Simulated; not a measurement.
Reaction (substitution at a C–Al bond): `C[SiH2][Al]([CH3])[OH]` + `[OH][Sn][Br]` → `C[O][Sn][Br]` + `C[SiH2][AlH][OH]`

Gas-phase electronic energies from the program, PBE0-D4/def2-TZVP geometries. CBS: MP2 limit from def2 TZ/QZ plus the TZ coupled-cluster correction, frozen cores. Functionals use def2-TZVPP. B3LYP here is the variant with VWN-RPA as its local correlation; programs differ in this. HSE06 is defined as in plane-wave codes. Elements past krypton have def2 core potentials. For Br, Sn outer-core shells are correlated without core-valence functions, which leaves a few kJ/mol of doubt a bond. Scalar relativity is left out up to krypton. Each species was taken in one conformer, which may not be the lowest.

```tsv
level	ΔE (kcal/mol)	difference from CCSD(T)/CBS
LDA (SPW92)	20.3	-1.2
PBE-D4	20.8	-0.7
BLYP-D4	18.9	-2.6
r2SCAN-D4	21.9	0.4
B97M-V	18.8	-2.7
PBE0-D4	21.1	-0.4
B3LYP-D4	19.4	-2.1
r2SCANh-D4	22.0	0.5
r2SCAN0-D4	22.0	0.5
BHLYP-D4	19.1	-2.4
CAM-B3LYP-D4	19.4	-2.1
ωB97X-V	19.7	-1.8
ωB97M-V	21.4	-0.1
B2PLYP	20.6	-0.9
PBE-QIDH	21.6	0.1
PBE	21.2	-0.3
revPBE	21.5	0.0
BLYP	19.8	-1.7
r2SCAN	21.9	0.4
B3LYP	20.0	-1.5
r2SCANh	22.0	0.5
HSE06	21.4	-0.1
BHLYP	19.6	-1.9
CAM-B3LYP	19.7	-1.8
LC-ωPBE	21.5	0.0
RPA@PBE/def2-TZVPP	18.9	-2.6
HF/def2-SVP	13.3	-8.2
MP2/def2-SVP	16.8	-4.7
CCSD/def2-SVP	15.1	-6.4
CCSD(T)/def2-SVP	14.9	-6.6
HF/def2-TZVPP	17.7	-3.8
SCS-MP2/def2-TZVPP	20.4	-1.1
CCSD/def2-TZVPP	20.7	-0.8
CCSD(T)/def2-TZVPP	20.9	-0.6
HF/def2-QZVPP	17.8	-3.7
MP2/def2-QZVPP	22.5	1.0
SCS-MP2/def2-QZVPP	20.9	-0.6
HF/CBS(def2)	17.9	-3.6
MP2/CBS(def2)	22.7	1.2
CCSD/CBS(def2)	21.3	-0.2
CCSD(T)/CBS	21.5	0
```

Largest T1 diagnostic among the species: 0.015.

Leaving LDA and LC-ωPBE aside and taking each functional with its dispersion term where it has one, the values spread over 3.1 kcal/mol, from B97M-V to r2SCAN0-D4. LDA lies −0.9 kcal/mol from PBE without D4. At CCSD(T), def2-SVP lies −6.6 kcal/mol from the extrapolated value and def2-TZVPP −0.6 kcal/mol. In def2-TZVPP, CCSD(T) changes the Hartree–Fock value by +3.2 kcal/mol (the triples alone add +0.2 kcal/mol) and MP2 changes it by +4.5 kcal/mol.

CCSD(T)/CBS has its own doubt, a few kJ/mol and more with outer-core shells, so smaller differences from it don't rank the levels.

Wall-clock times of runs on species here (4 to 14 atoms): BLYP-D4/def2-TZVPP single point (4 runs), 0.8 to 3 s each; BHLYP-D4/def2-TZVPP single point (4 runs), 1.1 to 4.3 s each; B3LYP-D4/def2-TZVPP single point (4 runs), 1.6 to 7.5 s each; r2SCAN0-D4/def2-TZVPP single point (4 runs), 1.6 to 6 s each; MP2/def2-QZVPP single point (4 runs), 6.5 to 43 s each; CCSD(T)/def2-TZVPP single point (4 runs), 41 s to 8.5 min each. They ran on 2 to 4 threads of various AMD EPYC and Intel Xeon processors (where recorded). Some hosts were shared, so the times are rough. The program was a development build.
